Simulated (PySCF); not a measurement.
lithium fluoride (FLi), singlet, at a GFN2-xTB geometry (such geometries of metal compounds can be far from the true shape).

PySCF was given this input:
```python
from pyscf import gto, scf, dft

mol = gto.Mole()
mol.atom = '''
    Li   -0.00000000   -0.00000000   -1.14043347
    F     0.00000000    0.00000000    0.38014449
'''
mol.basis = 'sto-3g'
mol.verbose = 4
mol.build()

mf = dft.RKS(mol)
mf.xc = 'b3lyp'
mf.kernel()
```

Question: Give the HOMO-LUMO gap at the level B3LYP/STO-3G (PySCF).

Answer: 4.92 eV

Question: Estimate the number of basis functions that B3LYP/STO-3G returns for this input.

Answer: 10

Question: What Mulliken (on the basis functions themselves) charges in atom order does B3LYP/STO-3G give?

Answer: Li1 0.08, F2 -0.08

Question: Estimate the dipole moment that B3LYP/STO-3G returns for this input.

Answer: 2.49 D

Question: What nuclear repulsion energy does B3LYP/STO-3G give?

Answer: 9.3963 Eh

Question: What HOMO energy does B3LYP/STO-3G give?

Answer: -5.45 eV
